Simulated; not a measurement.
Si4C6. Charge 0, multiplicity 1. Geometry PBE-D4/def2-SVP.

```xyz
10

Si    2.519    0.800   -0.638
Si    0.952    0.898   -2.471
Si   -0.813   -2.260    1.028
Si    1.617    0.235    1.558
C     0.567   -1.016    0.589
C     0.728    0.020   -0.340
C    -1.978    0.185    0.454
C    -1.475    0.988   -0.457
C    -0.291    0.889   -1.078
C    -1.825   -0.739    1.355
```

LC-ωPBE has ω = 0.4 bohr⁻¹. The restricted singlet is unstable towards broken spin symmetry in Hartree–Fock (as tested in another run); at PBE-D4/def2-TZVP, r2SCAN-D4/def2-TZVP, PBE0-D4/def2-TZVP, CAM-B3LYP-D4/def2-TZVP and others this wasn't settled. Another isomer (singlet) lies 1.46 eV lower at PBE0-D4/def2-TZVP; other spin states weren't run for this one.

Q: Estimate the orbital energies around the gap (eV) with PBE-D4/def2-TZVP, r2SCAN-D4/def2-TZVP, PBE0-D4/def2-TZVP, CAM-B3LYP-D4/def2-TZVP, LC-ωPBE/def2-TZVP.

A: 
```json
{"orbital": "HOMO−5", "PBE-D4/def2-TZVP": "-7.52", "r2SCAN-D4/def2-TZVP": "-7.81", "PBE0-D4/def2-TZVP": "-8.61", "CAM-B3LYP-D4/def2-TZVP": "-9.77", "LC-ωPBE/def2-TZVP": "-11.16"}
{"orbital": "HOMO−4", "PBE-D4/def2-TZVP": "-7.14", "r2SCAN-D4/def2-TZVP": "-7.37", "PBE0-D4/def2-TZVP": "-8.18", "CAM-B3LYP-D4/def2-TZVP": "-9.39", "LC-ωPBE/def2-TZVP": "-10.72"}
{"orbital": "HOMO−3", "PBE-D4/def2-TZVP": "-6.43", "r2SCAN-D4/def2-TZVP": "-6.64", "PBE0-D4/def2-TZVP": "-7.36", "CAM-B3LYP-D4/def2-TZVP": "-8.47", "LC-ωPBE/def2-TZVP": "-9.75"}
{"orbital": "HOMO−2", "PBE-D4/def2-TZVP": "-6.37", "r2SCAN-D4/def2-TZVP": "-6.59", "PBE0-D4/def2-TZVP": "-7.27", "CAM-B3LYP-D4/def2-TZVP": "-8.30", "LC-ωPBE/def2-TZVP": "-9.58"}
{"orbital": "HOMO−1", "PBE-D4/def2-TZVP": "-5.63", "r2SCAN-D4/def2-TZVP": "-5.81", "PBE0-D4/def2-TZVP": "-6.46", "CAM-B3LYP-D4/def2-TZVP": "-7.44", "LC-ωPBE/def2-TZVP": "-8.58"}
{"orbital": "HOMO", "PBE-D4/def2-TZVP": "-5.11", "r2SCAN-D4/def2-TZVP": "-5.26", "PBE0-D4/def2-TZVP": "-5.83", "CAM-B3LYP-D4/def2-TZVP": "-6.71", "LC-ωPBE/def2-TZVP": "-7.80"}
{"orbital": "LUMO", "PBE-D4/def2-TZVP": "-4.03", "r2SCAN-D4/def2-TZVP": "-4.03", "PBE0-D4/def2-TZVP": "-3.37", "CAM-B3LYP-D4/def2-TZVP": "-2.36", "LC-ωPBE/def2-TZVP": "-1.57"}
{"orbital": "LUMO+1", "PBE-D4/def2-TZVP": "-3.71", "r2SCAN-D4/def2-TZVP": "-3.71", "PBE0-D4/def2-TZVP": "-3.08", "CAM-B3LYP-D4/def2-TZVP": "-2.06", "LC-ωPBE/def2-TZVP": "-1.24"}
{"orbital": "LUMO+2", "PBE-D4/def2-TZVP": "-3.34", "r2SCAN-D4/def2-TZVP": "-3.29", "PBE0-D4/def2-TZVP": "-2.60", "CAM-B3LYP-D4/def2-TZVP": "-1.53", "LC-ωPBE/def2-TZVP": "-0.63"}
{"orbital": "LUMO+3", "PBE-D4/def2-TZVP": "-2.89", "r2SCAN-D4/def2-TZVP": "-2.81", "PBE0-D4/def2-TZVP": "-2.13", "CAM-B3LYP-D4/def2-TZVP": "-1.06", "LC-ωPBE/def2-TZVP": "-0.13"}
{"orbital": "LUMO+4", "PBE-D4/def2-TZVP": "-2.59", "r2SCAN-D4/def2-TZVP": "-2.50", "PBE0-D4/def2-TZVP": "-1.83", "CAM-B3LYP-D4/def2-TZVP": "-0.73", "LC-ωPBE/def2-TZVP": "0.21"}
{"orbital": "LUMO+5", "PBE-D4/def2-TZVP": "-1.97", "r2SCAN-D4/def2-TZVP": "-1.82", "PBE0-D4/def2-TZVP": "-1.14", "CAM-B3LYP-D4/def2-TZVP": "-0.03", "LC-ωPBE/def2-TZVP": "0.94"}
```

Wall time of the runs with 10 atoms in the input: PBE-D4/def2-TZVP single point, 6 s; LC-wPBE/def2-TZVP single point, 8 s; r2SCAN-D4/def2-TZVP single point, 10 s; PBE0-D4/def2-TZVP single point, 12 s; CAM-B3LYP-D4/def2-TZVP single point, 14 s. They ran on 4 threads of Arm Neoverse V2. Launch command: `dft run in.yaml --threads 4 --pin off --events-out ev --progress --plain --max-ram 4787MiB`. The times give a sense of scale, and aren't a controlled comparison. The hosts were shared, so the times are rough. The program was a development build.
